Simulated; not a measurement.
Consider the atomization: `O=[C]([AlH2])CBr` → Al• + Br• + 2 C• + 4 H• + O•.

Computed with an electronic-structure code on PBE0-D4/def2-TZVP structures; ΔE is electronic, products minus reactants. CCSD(T)/CBS is the MP2 limit (def2-TZVPP, def2-QZVPP) plus CCSD(T) − MP2 in def2-TZVPP, frozen cores. This one scheme is used for every species, atoms too. For atomizations the MP2-based limit and the directly extrapolated one differ by several kJ/mol either way, and by 10 to 25 for some Ge, Se and Sn compounds, so smaller differences from it don't rank the levels. Functionals use def2-TZVPP. No spin–orbit coupling; open shells (•) take unrestricted orbitals. Spin–orbit coupling would lower the free atoms: a little for Al, C, O; clearly for Br. Bonds to Br are less sure, by a few kJ/mol each and by 10 to 20 or more in all where they break to atoms, as the def2 sets lack core-valence functions. Scalar relativity is left out up to krypton. Each species was taken in one conformer, which may not be the lowest. Close contacts that the SMILES don't draw, and that count in the energies: Br···Al 2.71 Å in `O=[C]([AlH2])CBr`.

CCSD(T)/CBS gives +3127.5 kJ/mol.

Another level gave +3095.9 kJ/mol. Which?
A. HF/def2-TZVPP
B. CAM-B3LYP/def2-TZVPP
C. LDA (SPW92)/def2-TZVPP
D. BLYP/def2-TZVPP

B. CAM-B3LYP 3095.9, HF/def2-TZVPP 2179.0, BLYP 3074.2, LDA (SPW92) 3626.5 kJ/mol.

Largest T1 diagnostic among the species: 0.018.

From PBE to PBE0 (25 % exact exchange), in def2-TZVPP and without D4, ΔE moves by −80.7 kJ/mol: exact exchange takes away binding that semilocal exchange gives to molecules. The D4 term adds +35.5 kJ/mol with B3LYP and +18.4 kJ/mol with PBE0; it sums over pairs of atoms, weighted by their polarisabilities, and B3LYP, whose exchange is more repulsive, gets the larger term.

B3LYP here is the variant with VWN-RPA as its local correlation; programs differ in this.

Wall times of runs on species here (9 atoms): PBE0-D4/def2-TZVPP single point, 3.6 s; MP2/def2-QZVPP single point, 25 s; PBE0-D4/def2-TZVP relaxation, 34 s; PBE0-D4/def2-TZVP vibrational analysis, 2.6 min; CCSD(T)/def2-TZVPP single point, 3.4 min. They ran on 4 threads of Arm Neoverse V2. The hosts were shared with other jobs. The program was a development build.
